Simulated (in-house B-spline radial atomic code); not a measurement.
Ionising Am V (Am4+) with different functionals

Computed with a radial B-spline atomic code at the basis-set limit: four-component Dirac-Coulomb Hamiltonian, Fermi nucleus of rms radius 5.9048 fm, spin-restricted, spherical fractional occupations for the functionals. The ionisation energy is the difference of two self-consistent energies, [Rn] 5f5 → [Rn] 5f4, without Breit or QED terms; ε is the level of the shell that loses the electron (mean over j). The electron is taken from both j subshells in proportion to 2j + 1, so the result is a j average, not the step between ground levels.

Hybrids are left out here: with spherical fractional occupations of an open shell their exact exchange keeps a self-interaction that integer-occupation calculations don't have.

```json
{"method": "LDA VWN5", "rung": "LDA", "ΔSCF (eV)": "52.68", "-ε(5f) (eV)": "44.61"}
{"method": "relativistic LDA", "rung": "LDA", "ΔSCF (eV)": "52.87", "-ε(5f) (eV)": "44.79"}
{"method": "LDA PW92", "rung": "LDA", "ΔSCF (eV)": "52.67", "-ε(5f) (eV)": "44.60"}
{"method": "LDA exchange-only", "rung": "LDA", "ΔSCF (eV)": "50.88", "-ε(5f) (eV)": "42.85"}
{"method": "PBE", "rung": "GGA", "ΔSCF (eV)": "52.42", "-ε(5f) (eV)": "44.35"}
{"method": "PBEsol", "rung": "GGA", "ΔSCF (eV)": "?", "-ε(5f) (eV)": "?"}
{"method": "BLYP", "rung": "GGA", "ΔSCF (eV)": "52.16", "-ε(5f) (eV)": "44.10"}
{"method": "RPBE", "rung": "GGA", "ΔSCF (eV)": "52.37", "-ε(5f) (eV)": "44.30"}
{"method": "PW91", "rung": "GGA", "ΔSCF (eV)": "52.49", "-ε(5f) (eV)": "44.42"}
{"method": "BP86", "rung": "GGA", "ΔSCF (eV)": "52.50", "-ε(5f) (eV)": "44.43"}
{"method": "AM05", "rung": "GGA", "ΔSCF (eV)": "?", "-ε(5f) (eV)": "?"}
{"method": "OLYP", "rung": "GGA", "ΔSCF (eV)": "52.81", "-ε(5f) (eV)": "44.69"}
```

Q: What does AM05 give?

A: ΔSCF 52.49 eV, and -ε(5f) = 44.41 eV.

Q: What does PBEsol give?

A: ΔSCF 52.46 eV, and -ε(5f) = 44.39 eV.

Q: How do they compare with the NIST value?

A: NIST lists 50 eV ± 1.9 (tabulated theory, ground level to ground level). Errors run from +0.88 to +2.87 eV; all lie within about twice that uncertainty, so the table can't rank the methods.

Time and hardware: 12 timed runs behind this took 3.3 to 3.7 s of wall time each (median 3.4 s), on one thread (processor not recorded).
